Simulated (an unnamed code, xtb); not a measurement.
## A geometry optimisation of CHBrFSi− with r2SCAN-D4/def2-SVPD

The starting geometry of this gas-phase singlet has its atoms placed at random.

```xyz
5

C    -0.2132   -0.7876   -0.7505
Br   -1.7344   -1.0618    0.1305
F    -0.6183    0.2434    0.7010
Si    1.4925   -0.9670    0.3880
H    -0.1793   -0.0128   -1.6397
```

Question: Guess where an optimisation with r2SCAN-D4/def2-SVPD ends from this start.

Answer: It ends as `F/[Si-]=C\Br`. Distances that change by over a tenth: C1–Br2 (1.78 → 1.96 Å), C1–Si4 (2.06 → 1.77 Å). Contacts that open: Br2–F3 (1.81 → 3.46 Å). Contacts that close: F3–Si4 (2.45 → 1.71 Å).

The energy falls by 8.54 eV over 14 steps:

| step | E − E(last) (eV) |
| --- | --- |
| 1 | 8.538 |
| 2 | 5.792 |
| 4 | 3.298 |
| 5 | 2.280 |
| 7 | 0.912 |
| 8 | 0.482 |
| 10 | 0.037 |
| 11 | 0.001 |
| 13 | 0.000 |
| 14 | 0.000 |

Final geometry (Å):

```yaml
atoms:
  - { symbol: C, position_ang: [-0.2454, -0.6546, -0.8363] }
  - { symbol: Br, position_ang: [-2.1186, -1.1396, -0.5126] }
  - { symbol: F, position_ang: [0.1652, 0.0744, 1.7913] }
  - { symbol: Si, position_ang: [0.9698, -0.0330, 0.2838] }
  - { symbol: H, position_ang: [-0.0238, -0.8331, -1.8968] }
```

From the same start GFN2-xTB reaches the same bonding as this run.

From so rough a start the end depends on the optimiser's path, so another program may land elsewhere. The end wasn't checked by frequencies. Run with the unnamed code, 43 s on 2 threads of Arm Neoverse V2 (shared host).
